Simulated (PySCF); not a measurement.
Excitations are Tamm–Dancoff values on a coarser integration grid. The basis has no diffuse functions, so Rydberg states are missing or too high.

**C₂H₅N, SMILES `C[C]N` (charge 0, multiplicity 1)**

Method: PBE0-D4/def2-TZVP // PBE0-D4/def2-SVP run with PySCF.

```
Quantity                                                       Result
-------------------------------------------  ------------------------
HOMO                                                         -5.70 eV
dipole moment                                                  2.76 D
LUMO                                                          0.03 eV
HOMO–LUMO gap                                                 5.74 eV
S1 excitation (TDA)                                           3.98 eV
S1 oscillator strength                                          0.018
brightest of the four lowest singlets (TDA)                   6.80 eV
T1 excitation (TDA)                                           2.36 eV
S1–T1 gap (TDA)                                               1.62 eV
total energy                                             -133.7893 Ha
cost                                         roughly 110 core-seconds
```

Bond lengths (Å): C1–C2 1.489, C1–H4 1.103, C1–H5 1.115, C1–H6 1.103, C2–N3 1.304, N3–H7 1.016, N3–H8 1.033. Angles (°): C2–C1–H4 108.8, C2–C1–H5 116.2, C2–C1–H6 108.8, H4–C1–H5 108.8, H4–C1–H6 104.9, H5–C1–H6 108.8, C1–C2–N3 111.8, C2–N3–H7 120.8, C2–N3–H8 124.5, H7–N3–H8 114.8.
Charge 0, spin multiplicity 1.
